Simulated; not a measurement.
ZrCp2(SeMe)2 (C₁₂H₁₆Se₂Zr). Total charge 0; singlet. Geometry PBE-D4/def2-SVP; atoms count from 1.

```xyz
31

Zr    0.2108   -0.4020    0.2277
C     0.9870   -2.8014   -0.0037
C     0.1715   -2.7120    1.1639
C     0.8593   -1.9019    2.1187
C     2.0909   -1.4808    1.5359
C     2.1674   -2.0353    0.2209
H     0.7517   -3.3716   -0.9107
H    -0.8010   -3.1998    1.3054
H     0.5125   -1.6635    3.1310
H     2.8484   -0.8471    2.0128
H     2.9863   -1.8918   -0.4936
C    -1.4097    1.5332    0.0282
C    -0.6556    1.7679    1.2157
C    -0.9545    0.7279    2.1392
C    -1.9190   -0.1403    1.5306
C    -2.2044    0.3630    0.2324
H    -1.3979    2.1544   -0.8747
H     0.0444    2.5926    1.3898
H    -0.5411    0.6328    3.1504
H    -2.3712   -1.0282    1.9893
H    -2.9028   -0.0811   -0.4858
Se    2.2879    1.1428   -0.2873
C     1.5965    2.7702   -1.1676
H     1.0216    2.4994   -2.0725
H     2.4706    3.3793   -1.4652
H     0.9622    3.3671   -0.4848
Se   -0.4673   -1.2056   -2.1978
C    -1.4477    0.2589   -3.0944
H    -2.4210    0.4559   -2.6056
H    -1.6325   -0.0675   -4.1349
H    -0.8431    1.1845   -3.1131
```

In the def2 sets Zr takes a core potential; there is no spin–orbit coupling. Single mean-field runs in def2-TZVP are fitted with def2-universal-jkfit.

Question: Estimate the Mulliken populations of the heavy atoms from the PBE0/def2-TZVP orbitals of the program.

Answer: 
```tsv
atom	charge (e)	d electrons
Zr1	0.61	2.26
C2	-0.13	–
C3	-0.19	–
C4	-0.15	–
C5	-0.13	–
C6	-0.16	–
C12	-0.16	–
C13	-0.13	–
C14	-0.21	–
C15	-0.17	–
C16	-0.12	–
Se22	-0.28	–
C23	-0.43	–
Se27	-0.29	–
C28	-0.43	–
```
Mulliken values depend strongly on the basis.

Question: And the Mayer bond orders between heavy atoms (over 0.3)?

Answer: Zr1–C3 0.35 (2.49 Å); Zr1–C4 0.33 (2.50 Å); Zr1–C6 0.30 (2.55 Å); Zr1–C12 0.32 (2.53 Å); Zr1–C14 0.34 (2.51 Å); Zr1–C15 0.32 (2.51 Å); Zr1–Se22 1.06 (2.64 Å); Zr1–Se27 1.06 (2.64 Å); C2–C3 1.27 (1.43 Å); C2–C6 1.28 (1.43 Å); C3–C4 1.21 (1.43 Å); C4–C5 1.25 (1.43 Å); C5–C6 1.25 (1.43 Å); C12–C13 1.24 (1.43 Å); C12–C16 1.23 (1.43 Å); C13–C14 1.30 (1.42 Å); C14–C15 1.20 (1.43 Å); C15–C16 1.29 (1.42 Å); Se22–C23 0.99 (1.98 Å); Se27–C28 0.99 (1.98 Å).
